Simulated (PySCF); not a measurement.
PySCF was given this input:
```python
from pyscf import gto, scf, dft

mol = gto.M(
    atom='''
C    -1.03042963   -0.20472600   -0.02112033
O    -0.73312942   -1.29679953   -0.24874157
O     0.04062159    0.83539826    0.07348090
H    -1.98763608    0.30559936    0.10443989
C     1.42550223    0.37698170    0.08288634
H     2.05413765    1.22422046   -0.18596967
H     1.70287093   -0.01912909    1.05973032
H     1.52164729   -0.40426881   -0.67126979
H    -0.12139264    1.55125391    0.72455841
''',
    basis='pcseg-1',
    charge=1,
    verbose=3,
)

mf = dft.RKS(mol)
mf.xc = 'blyp'
mf.kernel()
```

Problem. What does this run give for the HOMO energy, Mulliken (on the basis functions themselves) charges in atom order, total energy?

Solution. 
| Quantity | Value |
|---|---|
| HOMO energy | -14.04 eV |
| Mulliken (on the basis functions themselves) charges in atom order | C1 0.44, O2 -0.12, O3 -0.31, H4 0.17, C5 0.02, H6 0.17, H7 0.16, H8 0.17, H9 0.32 |
| total energy | -229.2383 Eh |
